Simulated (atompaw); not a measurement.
## dysprosium: PAW (atompaw) pseudisation with PBE, scalar-relativistic reference atom.

atompaw 4.2.0.5 input, output lines left out:

```
Dy 66
GGA-PBE scalarrelativistic loggrid 2001 logderivrange -2 5 176
6 6 5 4 0 0
6 0 1
6 1 1
5 2 1
4 3 9
0 0 0
c
c
c
c
c
v
c
c
c
c
v
c
c
v
c
2
3.00 2.55 2.90 2.10
y
1.9
n
y
1.75
n
y
1.25
n
custom polynom vanderbiltortho sinc
3 1 ultrasoft
3.00
3.00
3.00
3.00
2.30
3.00
```

All-electron outer shells of the reference configuration (PBE, scalar-relativistic, ld1.x):

| shell | level (eV) | outermost node (bohr) | outermost maximum (bohr) |
| --- | --- | --- | --- |
| 5p | -29.85 | 0.67 | 1.30 |
| 4f | -10.53 | – | 0.53 |
| 6s | -5.03 | 1.54 | 3.23 |
| 5d | -3.36 | 0.76 | 1.89 |
| 6p | -1.93 | 1.85 | 4.42 |

Question: Does the generator finish with these settings?

Answer: Yes, a potential is produced.

Question: Estimate the cutoffs (Ry, on a coarse ladder) from which the occupation-weighted sum of valence levels, in a spherical-Bessel basis at the reference potential, stays within 10 and 1 mRy of its value at 400 Ry.

Answer: 12 Ry and 18 Ry.

Question: Does the potential have ghost states?

Answer: Ghost states, extra bound levels that the all-electron valence spectrum of the same l lacks: s at -84.8 eV, p at -27.6 eV. A true bound ghost makes a file unfit for plane-wave use.

Question: Is the overlap operator S = 1 + Σ q|β⟩⟨β| positive definite (Bessel basis up to 400 Ry)?

Answer: Yes: its lowest eigenvalue is 0.08 (s channel).

Question: Which valence shell sets the plane-wave cutoff?

Answer: 5d: its level needs 18 Ry to come within 1 mRy, against 8 Ry for 6p.

The atompaw run behind this took 13 s (wall time) on one thread (processor not recorded).
